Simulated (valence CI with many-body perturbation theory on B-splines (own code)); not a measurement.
**Rg XLVII: one-electron terms**

Calculated by valence CI with perturbative core correlation (CI+MBPT): five valence electrons over a frozen Dirac-Fock core [Kr] 4d10 4f14, a basis of 9 s, 9 p, 8 d, 6 f, 3 g, 1 h functions for each j, with the one-electron correlation potential Σ1, the two-electron term Σ2, the three-electron term Σ3, Breit, model QED; selected CI, second order for the rest (own B-spline code, finite nucleus).

The last digits are not significant, and no measured levels were compared; by estimate large intervals hold to a few tenths of a per cent, small ones and those within an open d or f shell to about a per cent. The list stops below the first excitations out of the core. The start configuration was taken from a lighter ion of the sequence.

These are the spectroscopic orbitals of the CI (the correlating ones are not listed), shaped by the core and the other valence electrons. h is the expectation value of the core's Dirac-Fock operator, without the valence repulsion; Σ1 is computed up to l = 3 at one energy for each symmetry, that of its lowest orbital but kept below the first core excitation, so for empty shells it is not the orbital's own correlation shift; Breit and QED include the response of the core.

```csv
Orbital,h (hartree),Σ1 (cm⁻¹),Breit (cm⁻¹),QED (cm⁻¹),⟨r⟩ (bohr)
5s1/2,-91.157,-28488,24691,17612,0.4332
6s1/2,-56.475,-10017,11384,8280,0.7020
7s1/2,-38.537,-4869,6083,4532,1.036
8s1/2,-27.996,-2802,3700,2771,1.431
5p1/2,-87.053,-29418,37388,3857,0.4362
6p1/2,-54.352,-10361,17337,1813,0.7135
7p1/2,-37.309,-5122,9278,1011,1.053
8p1/2,-27.223,-2973,5702,624,1.456
5p3/2,-77.294,-20111,15090,3849,0.4950
6p3/2,-49.533,-7952,7384,1906,0.7862
7p3/2,-34.55,-4142,4997,1094,1.140
8p3/2,-25.493,-2476,3133,688,1.557
5d3/2,-71.084,-18801,12982,-494,0.5027
6d3/2,-46.246,-7834,6514,-235,0.8079
7d3/2,-32.608,-4226,3812,-133,1.174
5d5/2,-69.4,-17042,8672,161,0.5170
6d5/2,-45.377,-7237,4348,92.9,0.8247
7d5/2,-32.096,-3928,2614,58.1,1.194
5f5/2,-61.884,-15801,4881,-686,0.5226
6f5/2,-41.479,-6935,2632,-361,0.8469
5f7/2,-61.402,-14971,2642,-374,0.5281
6f7/2,-41.219,-6550,1354,-195,0.8532
5g7/2,-54.315,,1442,-200,0.5154
5g9/2,-54.225,,253,-104,0.5173
```

Among the shells of the start configuration 5s2 5p3, Σ1 is largest in size for 5p1/2, where it is 0.15 % of h.

Lowest root of each symmetry, sizes in configuration state functions:

```
  J  Parity  Roots  Reference  Variational  Second order  Change by selected CI (cm⁻¹)  Change by second order (cm⁻¹)
1/2    even      2         62        20812        207867                        -12684                            -24
3/2    even      3        104        32255        454162                        -13935                            -12
5/2    even      3        118        38912        643720                        -14486                            -18
1/2     odd      2         30        20529        287594                        -12918                            -15
3/2     odd      3         47        19438        480671                        -11987                            -12
5/2     odd      2         44        23826        779672                        -11489                            -26
```

Cost: the calculation behind this needed 2 min of wall time on one thread of Arm Neoverse V1. The host was shared with other jobs, which can slow a run.
